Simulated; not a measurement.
# Nudged elastic band run: BrClF₂H₂Si

input.yaml

```yaml
crystal:
  periodic: [false, false, false]
  atoms:
    - { symbol: Si, position_ang: [-0.390582, -0.579203, -0.764278] }
    - { symbol: Cl, position_ang: [0.994919, -1.378495, 0.507941] }
    - { symbol: F, position_ang: [-0.727605, -1.688486, -1.872418] }
    - { symbol: F, position_ang: [-1.736673, -0.304219, 0.058421] }
    - { symbol: H, position_ang: [0.092608, 0.646, -1.412595] }
    - { symbol: H, position_ang: [1.168103, 1.013352, 1.878423] }
    - { symbol: Br, position_ang: [0.599129, 2.291051, 1.604506] }
magnetization:
  spin_polarized: true
basis:
  gaussian: { orbitals: def2-SVP }
hamiltonian:
  xc: pbe0
  dispersion: d4
neb:
  order_check: false
  images: 9
  f_tol: 0.05
  max_iterations: 60
  spring: { min: 2.0, max: 10.0 }
  final_atoms:
    - { symbol: Si, position_ang: [-0.74923332, 0.35099516, -0.45321877] }
    - { symbol: Cl, position_ang: [2.49517387, -0.67677832, 0.76552554] }
    - { symbol: F, position_ang: [-0.61228787, -1.06654645, 0.31332022] }
    - { symbol: F, position_ang: [-2.21984528, 0.36463793, -1.09548294] }
    - { symbol: H, position_ang: [0.25577788, 0.44251315, -1.52078651] }
    - { symbol: H, position_ang: [1.43044379, -1.37182764, 0.97466788] }
    - { symbol: Br, position_ang: [-0.60013006, 1.95700617, 1.01597459] }
  initial_path:
    images:
      - { positions_ang: [[-0.390582, -0.579203, -0.764278], [0.994919, -1.378495, 0.507941], [-0.727605, -1.688486, -1.872418], [-1.736673, -0.304219, 0.058421], [0.092608, 0.646, -1.412595], [1.168103, 1.013352, 1.878423], [0.599129, 2.291051, 1.604506]] }
      - { positions_ang: [[-0.39287662, -0.4821934, -0.73538539], [1.04522601, -1.35396703, 0.57372935], [-0.68440261, -1.64717139, -1.78100613], [-1.75171307, -0.27376863, 0.06641616], [0.08268581, 0.67479189, -1.46019234], [1.17950976, 0.86864359, 1.83408946], [0.52146972, 2.21366497, 1.5023489]] }
      - { positions_ang: [[-0.39517124, -0.3851838, -0.70649278], [1.09553301, -1.32943905, 0.6395177], [-0.64120022, -1.60585679, -1.68959425], [-1.76675314, -0.24331826, 0.07441131], [0.07276362, 0.70358377, -1.50778968], [1.19091653, 0.72393517, 1.78975591], [0.44381044, 2.13627895, 1.40019179]] }
      - { positions_ang: [[-0.39746586, -0.28817419, -0.67760018], [1.14584002, -1.30491108, 0.70530604], [-0.59799783, -1.56454218, -1.59818238], [-1.78179322, -0.21286789, 0.08240647], [0.06284144, 0.73237566, -1.55538702], [1.20232329, 0.57922676, 1.74542237], [0.36615116, 2.05889292, 1.29803469]] }
      - { positions_ang: [[-0.39976048, -0.19116459, -0.64870757], [1.19614702, -1.28038311, 0.77109439], [-0.55479544, -1.52322757, -1.50677051], [-1.79683329, -0.18241752, 0.09040163], [0.05291925, 0.76116754, -1.60298436], [1.21373005, 0.43451835, 1.70108883], [0.28849188, 1.9815069, 1.19587758]] }
      - { positions_ang: [[-0.4020551, -0.09415499, -0.61981496], [1.24645403, -1.25585514, 0.83688274], [-0.51159305, -1.48191296, -1.41535863], [-1.81187336, -0.15196715, 0.09839679], [0.04299706, 0.78995943, -1.6505817], [1.22513682, 0.28980994, 1.65675528], [0.2108326, 1.90412087, 1.09372048]] }
      - { positions_ang: [[-0.47149074, -0.00512496, -0.58649572], [1.49619799, -1.14003977, 0.8226113], [-0.53173202, -1.39883966, -1.06962286], [-1.89346774, -0.04864613, -0.14037916], [0.08555322, 0.72047017, -1.62462266], [1.26619821, -0.04251758, 1.5203378], [0.04864007, 1.91469793, 1.0781713]] }
      - { positions_ang: [[-0.54092639, 0.08390507, -0.55317648], [1.74594196, -1.02422441, 0.80833986], [-0.55187098, -1.31576636, -0.72388709], [-1.97506213, 0.05467488, -0.3791551], [0.12810939, 0.65098092, -1.59866362], [1.30725961, -0.37484509, 1.38392032], [-0.11355246, 1.92527499, 1.06262213]] }
      - { positions_ang: [[-0.61036203, 0.1729351, -0.51985725], [1.99568593, -0.90840904, 0.79406842], [-0.57200995, -1.23269306, -0.37815132], [-2.05665651, 0.1579959, -0.61793105], [0.17066555, 0.58149166, -1.57270459], [1.348321, -0.70717261, 1.24750284], [-0.275745, 1.93585205, 1.04707295]] }
      - { positions_ang: [[-0.67979768, 0.26196513, -0.48653801], [2.2454299, -0.79259368, 0.77979698], [-0.59214891, -1.14961976, -0.03241555], [-2.1382509, 0.26131691, -0.856707], [0.21322171, 0.51200241, -1.54674555], [1.3893824, -1.03950012, 1.11108536], [-0.43793753, 1.94642911, 1.03152377]] }
      - { positions_ang: [[-0.74923332, 0.35099516, -0.45321877], [2.49517387, -0.67677832, 0.76552554], [-0.61228787, -1.06654645, 0.31332022], [-2.21984528, 0.36463793, -1.09548294], [0.25577788, 0.44251315, -1.52078651], [1.43044379, -1.37182764, 0.97466788], [-0.60013006, 1.95700617, 1.01597459]] }
```

Run as:

```bash
$ dft run input.yaml --threads 4 --pin off --max-ram 5120MiB --backend cpu --events-out ev --progress --plain --runs-dir out
```

Output, in part (warnings, iteration lines, the closing report on the highest movable image, with atoms numbered from 0):

```
NEB end point (image 0): max|allowed force component| = 2.191e-2 eV/Å (the criterion of neb.relax_end_points is 1.000e-2)
NEB end point (image 10): max|allowed force component| = 1.641e-2 eV/Å (the criterion of neb.relax_end_points is 1.000e-2)
NEB iter   1: max|band force component| = 5.234e1 eV/Å  barrier→ = 12.6986 eV  barrier← = 12.6552 eV  Δτ_max = 0.2000 Å  (317 SCF iters)
NEB iter   2: max|band force component| = 4.316e1 eV/Å  barrier→ = 8.6722 eV  barrier← = 8.6287 eV  Δτ_max = 0.2000 Å  (278 SCF iters)
NEB iter   3: max|band force component| = 1.549e1 eV/Å  barrier→ = 2.4109 eV  barrier← = 2.3674 eV  Δτ_max = 0.2000 Å  (275 SCF iters)
NEB iter   4: max|band force component| = 7.130e0 eV/Å  barrier→ = 1.6378 eV  barrier← = 1.5943 eV  Δτ_max = 0.2000 Å  (280 SCF iters)
NEB iter   5: max|band force component| = 2.539e0 eV/Å  barrier→ = 1.4902 eV  barrier← = 1.4467 eV  Δτ_max = 0.2000 Å  (270 SCF iters)
NEB iter   6: max|band force component| = 1.498e0 eV/Å  barrier→ = 1.4080 eV  barrier← = 1.3646 eV  Δτ_max = 0.1966 Å  (271 SCF iters)
NEB iter   7: max|band force component| = 4.951e-1 eV/Å  barrier→ = 1.4143 eV  barrier← = 1.3709 eV  CI = image 4  Δτ_max = 0.2000 Å  (256 SCF iters)
NEB iter   8: max|band force component| = 2.962e-1 eV/Å  barrier→ = 1.4181 eV  barrier← = 1.3747 eV  CI = image 4  Δτ_max = 0.2000 Å  (263 SCF iters)
NEB iter   9: max|band force component| = 3.604e0 eV/Å  barrier→ = 1.4175 eV  barrier← = 1.3741 eV  CI = image 4  Δτ_max = 0.0989 Å  (245 SCF iters)
NEB iter  10: max|band force component| = 6.794e-1 eV/Å  barrier→ = 1.4169 eV  barrier← = 1.3735 eV  CI = image 4  Δτ_max = 0.0904 Å  (245 SCF iters)
NEB iter  11: max|band force component| = 1.563e-1 eV/Å  barrier→ = 1.4169 eV  barrier← = 1.3735 eV  CI = image 4  Δτ_max = 0.0296 Å  (246 SCF iters)
NEB iter  12: max|band force component| = 1.334e-1 eV/Å  barrier→ = 1.4169 eV  barrier← = 1.3734 eV  CI = image 4  Δτ_max = 0.0326 Å  (239 SCF iters)
NEB iter  13: max|band force component| = 5.123e-2 eV/Å  barrier→ = 1.4168 eV  barrier← = 1.3733 eV  CI = image 4  Δτ_max = 0.0519 Å  (231 SCF iters)
NEB iter  14: max|band force component| = 8.974e-2 eV/Å  barrier→ = 1.4166 eV  barrier← = 1.3732 eV  CI = image 4  Δτ_max = 0.0259 Å  (231 SCF iters)
NEB iter  15: max|band force component| = 7.446e-2 eV/Å  barrier→ = 1.4165 eV  barrier← = 1.3730 eV  CI = image 4  Δτ_max = 0.0259 Å  (239 SCF iters)
NEB iter  16: max|band force component| = 5.493e-2 eV/Å  barrier→ = 1.4163 eV  barrier← = 1.3729 eV  CI = image 4  Δτ_max = 0.0259 Å  (243 SCF iters)
NEB iter  17: max|band force component| = 4.302e-2 eV/Å  barrier→ = 1.4162 eV  barrier← = 1.3727 eV  CI = image 4  Δτ_max = 0.0000 Å  (504 SCF iters)
Total energy: -95876.38149369 eV, -3523.3920325476 hartree
Atom 0 at    -0.403496    -0.068916    -0.503914 Å, force    -0.014539    -0.004681     0.002557 eV/Å
Atom 1 at     1.364967    -1.081677     0.770413 Å, force    -0.005466     0.002342     0.002196 eV/Å
Atom 2 at    -0.482451    -1.538749    -1.186137 Å, force     0.008947     0.001389    -0.006570 eV/Å
Atom 3 at    -1.949368     0.044015    -0.060037 Å, force     0.009819     0.001203     0.004292 eV/Å
Atom 4 at     0.112962     0.772526    -1.593751 Å, force    -0.000891    -0.001776    -0.001846 eV/Å
Atom 5 at     1.231846     0.198461     1.384982 Å, force    -0.000369    -0.004571    -0.000622 eV/Å
Atom 6 at     0.125437     1.674340     1.188444 Å, force     0.002499     0.006094    -0.000006 eV/Å
Dipole moment:     0.402143     0.046366     0.050640 e Å
```

It converged. Another band between the same ends (9 images) ends at a top of the same energy, where a vibrational analysis finds 1 clearly imaginary mode. The orbitals were unrestricted but ended closed-shell.

Final band (atoms are numbered from 1 in the order of the input):

```csv
image,path coordinate (Å),energy (kJ/mol),Si1–Cl2 (Å),H6–Br7 (Å),Si1–Br7 (Å)
0,0.00,0.0,2.04,1.43,3.85
1,0.86,25.5,2.08,1.44,3.21
2,1.29,77.5,2.16,1.49,2.84
3,1.61,120.9,2.27,1.63,2.62
4,1.89,136.6,2.40,1.85,2.49
5,2.21,125.3,2.64,2.06,2.37
6,2.55,98.7,2.93,2.20,2.30
7,2.97,60.6,3.29,2.29,2.24
8,3.56,22.1,3.78,2.45,2.21
9,4.59,10.7,3.88,2.93,2.20
10,5.93,4.2,3.61,3.90,2.18
```

The run took 11 min on 4 threads of Arm Neoverse N1 (shared host), peak memory 0.42 GiB.
